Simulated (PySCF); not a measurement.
Someone meant to run PBE/def2-SVP run with PySCF on HF₂, charge -1, singlet, at a GFN2-xTB geometry (in this run its highest filled SCF level lies above zero, so its values depend strongly on the basis, on diffuse functions most of all).

Here is a job for PySCF.
```python
from pyscf import gto, scf, dft

mol = gto.M(
    atom='''
F    -0.000000   -0.000000   -1.140699
H     0.000000    0.000000    0.000000
F     0.000000    0.000000    1.140699
''',
    basis='def2-svp',
    charge=-1,
    spin=0,
    verbose=3,
)

mf = dft.RKS(mol)
mf.xc = 'pbe,'
mf.kernel()
```

What the program printed (banner, timings and long lists left out):

```
converged SCF energy = -199.258740049628
```

**Question.** Find the mistake and give the fix.

**Answer.** A comma was put behind the name, which keeps the exchange part alone. The run ends without an error, but with the wrong result: -199.25874 Eh against -199.95048 Eh for the correct input (434.1 kcal/mol). Signs: functional in use pbe, in place of pbe. Mend: 'pbe'.
```diff
 mf = dft.RKS(mol)
-mf.xc = 'pbe,'
+mf.xc = 'pbe'
 mf.kernel()
```
